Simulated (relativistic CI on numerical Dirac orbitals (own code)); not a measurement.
# Line list: Forbidden lines, Bk88+

Calculated at this level of theory: Dirac-Coulomb-Breit CI, separate exchange-only KLI orbitals for each configuration, model QED, unscaled Slater integrals (own radial code, finite nucleus).

Configuration list (outside the closed core 1s2): 2s²2p⁵, 2s2p⁶, 2s²2p⁴3s, 2s²2p⁴3p, 2s²2p⁴3d, 2p⁶3s, 2p⁶3p, 2p⁶3d, 2s2p⁵3s, 2s2p⁵3p, 2s2p⁵3d, 2s²2p⁴4s, 2s²2p⁴4p, 2s²2p⁴4d, 2s²2p⁴4f, 2s²2p³3s², 2s²2p³3s3p, 2s²2p⁴5s, 2s²2p³3s3d, 2s²2p⁴5p, 2s²2p³3p², 2s²2p⁴5d, 2s²2p⁴5f, 2s²2p⁴5g, 2s²2p³3p3d, 2s2p⁵4s, 2s2p⁴3s², 2s²2p³3d², 2s2p⁵4p, 2s2p⁵4d, 2s2p⁵4f, 2s2p⁴3s3p, 2s2p⁴3s3d, 2s2p⁴3p², 2s2p⁴3p3d, 2s2p⁵5s. Levels of other configurations are missing.

| λ vac (nm) | Lower | Upper | Type | A (s⁻¹) | gf | Branching (%) |
| --- | --- | --- | --- | --- | --- | --- |
| 0.04568 | 2s²2p⁵ ²P°3/2 [1] | 2s²2p⁴4f ²F°5/2 [227] | E2 | 2.08e+13 | 3.91e-03 | 2.3 |
| 0.04569 | 2s²2p⁵ ²P°3/2 [1] | 2s²2p⁴4f ²D°3/2 [226] | E2 | 2.53e+13 | 3.17e-03 | 2.7 |
| 0.05066 | 2s²2p⁵ ²P°3/2 [1] | 2s²2p⁴5f ²D°5/2 [150] | E2 | 2.60e+13 | 6.00e-03 | 5.3 |
| 0.05066 | 2s²2p⁵ ²P°3/2 [1] | 2s²2p⁴5f ²F°7/2 [148] | E2 | 2.13e+13 | 6.57e-03 | 4.4 |
| 0.05502 | 2s²2p⁵ ²P°3/2 [1] | 2s2p⁵3d ²D°5/2 [118] | E2 | 3.39e+13 | 9.22e-03 | 7.2 |
| 0.05505 | 2s²2p⁵ ²P°3/2 [1] | 2s2p⁵3d ²F°7/2 [117] | E2 | 4.68e+13 | 1.70e-02 | 9.5 |
| 0.05508 | 2s²2p⁵ ²P°1/2 [2] | 2s2p⁵3d ²P°3/2 [252] | E2 | 7.52e+13 | 1.37e-02 | 15.7 |
| 0.05508 | 2s²2p⁵ ²P°1/2 [2] | 2s2p⁵3d ²F°5/2 [251] | E2 | 5.92e+13 | 1.62e-02 | 13.0 |
| 0.05529 | 2s²2p⁵ ²P°3/2 [1] | 2s2p⁵3d ²D°3/2 [115] | E2 | 8.10e+13 | 1.48e-02 | 2.7 |
| 0.05534 | 2s²2p⁵ ²P°3/2 [1] | 2s2p⁵3d ⁴D°7/2 [114] | E2 | 2.81e+13 | 1.03e-02 | 12.6 |
| 0.05534 | 2s²2p⁵ ²P°3/2 [1] | 2s2p⁵3d ²D°5/2 [113] | E2 | 4.36e+13 | 1.20e-02 | 19.3 |
| 0.05580 | 2s²2p⁵ ²P°3/2 [1] | 2s2p⁵3d ²D°3/2 [111] | E2 | 2.83e+13 | 5.29e-03 | 4.5 |
| 0.05583 | 2s²2p⁵ ²P°3/2 [1] | 2s2p⁵3d ²F°5/2 [109] | E2 | 1.99e+13 | 5.59e-03 | 3.5 |
| 0.05589 | 2s²2p⁵ ²P°1/2 [2] | 2s2p⁵3d ²F°5/2 [238] | E2 | 4.47e+13 | 1.26e-02 | 8.9 |
| 0.05612 | 2s²2p⁵ ²P°1/2 [2] | 2s²2p⁴4f ²P°3/2 [233] | E2 | 4.74e+13 | 8.96e-03 | 5.3 |
| 0.05612 | 2s²2p⁵ ²P°3/2 [1] | 2s2p⁵3d ⁴D°5/2 [107] | E2 | 2.64e+13 | 7.49e-03 | 8.0 |
| 0.05615 | 2s²2p⁵ ²P°3/2 [1] | 2s2p⁵3d ²F°7/2 [105] | E2 | 4.44e+13 | 1.68e-02 | 12.5 |
| 0.05616 | 2s²2p⁵ ²P°1/2 [2] | 2s²2p⁴4f ²F°5/2 [230] | E2 | 3.32e+13 | 9.43e-03 | 3.8 |
| 0.05625 | 2s²2p⁵ ²P°3/2 [1] | 2s²2p⁴4f ²D°5/2 [101] | E2 | 3.56e+13 | 1.01e-02 | 4.1 |
| 0.05626 | 2s²2p⁵ ²P°3/2 [1] | 2s²2p⁴4f ²F°7/2 [99] | E2 | 2.95e+13 | 1.12e-02 | 3.4 |

Terms are leading LS components. Brackets give the number of a level in order of energy, since labels repeat. The list gives strong lines, with weight on those to low levels, among the lowest 285 of 1520 levels, so that lines to higher ones, which can be the strongest, are missing. Levels whose partners in the same complex of configurations lie outside the list can be far off, and so can their lines. Rates are taken at the computed energies, electric ones in the length gauge.

At this charge energies of transitions that change n are usually good to better than 1 %, and those within a shell (Δn = 0) to a few per cent.

LS names give the leading component of a level, which can be under half, so a name can repeat, a term be missing and a line seem to break the LS rules.

Timing: the run behind this took 4.1 s of wall time on one thread (processor not recorded).
